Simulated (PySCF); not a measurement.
# What settings do to a single point of Nd(OCH3)3

The sound run of Nd(OCH3)3 (singlet in the valence; each metal's 4f electrons, 3 of them, lie in its core potential, out of spins and levels) uses PySCF 2.14.0, RKS TPSS, Nd lcecp-1-SVP with ECP49, O def2-SVP, C def2-SVP, H def2-SVP; non-relativistic Hamiltonian with scalar-relativistic core potentials where named; density fitting; no spin-orbit coupling, grid (50, 194), threshold 1e-8 Eh and 55 cycles, at the relaxed geometry:

```xyz
16

Nd    0.0000    0.0000    0.0181
O     2.1310    0.0055    0.0027
C     3.5275   -0.0008   -0.0124
H     3.9322    0.7042   -0.7706
H     3.9461    0.3033    0.9713
H     3.9343   -1.0089   -0.2458
O    -1.0702    1.8428    0.0027
C    -1.7630    3.0553   -0.0124
H    -2.5760    3.0533   -0.7706
H    -2.2357    3.2657    0.9713
H    -1.0935    3.9116   -0.2458
O    -1.0608   -1.8482    0.0027
C    -1.7645   -3.0545   -0.0124
H    -1.3563   -3.7575   -0.7706
H    -1.7103   -3.5691    0.9713
H    -2.8409   -2.9028   -0.2458
```

There Nd1 has a Mulliken charge of 1.12 e and the dipole about the centre of mass is 0.10 D. Each run below changes one thing and starts from free metal ions and neutral atoms unless it says otherwise; with 55 cycles, smearing, a level shift and second-order steps follow where DIIS fails, and their cycles count. Energy shifts count from the sound run. On f atoms grids over 110 angular points are at least (60, 302).

| change | outcome | cycles | energy shift (eV) | largest force component (eV/Å) | charge on Nd1 (e) | dipole about the centre of mass (D) |
| --- | --- | --- | --- | --- | --- | --- |
| all coordinates × 0.94 | converged | 9 | 1.91 | 2.61 | 0.99 | 0.10 |
| threshold 1e-06 | converged | 8 | 0.0000 | 0.01 | 1.12 | 0.10 |

(1) One further run converged with energy shift (eV) -0.0171, largest force component (eV/Å) 0.03, charge on Nd1 (e) 1.12, dipole about the centre of mass (D) 0.10. Which change was it?
A. cycle limit 8
B. spin (2S) set to 12, limit 59 cycles
C. grid (40, 110)

(2) And the other changes listed?

Forces carry noise of the integration grid, about 0.01 to 0.03 eV/Å.

No frequency check is given that shows the relaxed geometry to be a minimum. An lcecp potential fixes the number of 4f electrons, so in runs with it no electron can move into or out of that shell.

Answers

(1) C.

(2) 
```csv
change,outcome,cycles,energy shift (eV),largest force component (eV/Å),charge on Nd1 (e),dipole about the centre of mass (D)
"spin (2S) set to 12, limit 59 cycles",not converged,27,–,–,–,–
cycle limit 8,not converged,8,–,–,–,–
```

Cost: 7 timed runs behind this (inputs of 16 atoms; 2 unconverged or failed) lasted 4.6 to 67 s of wall time each (median 8.5 s), on 4 threads of Intel Xeon 6975P-C (Granite Rapids). The hosts were shared, so the times are rough.
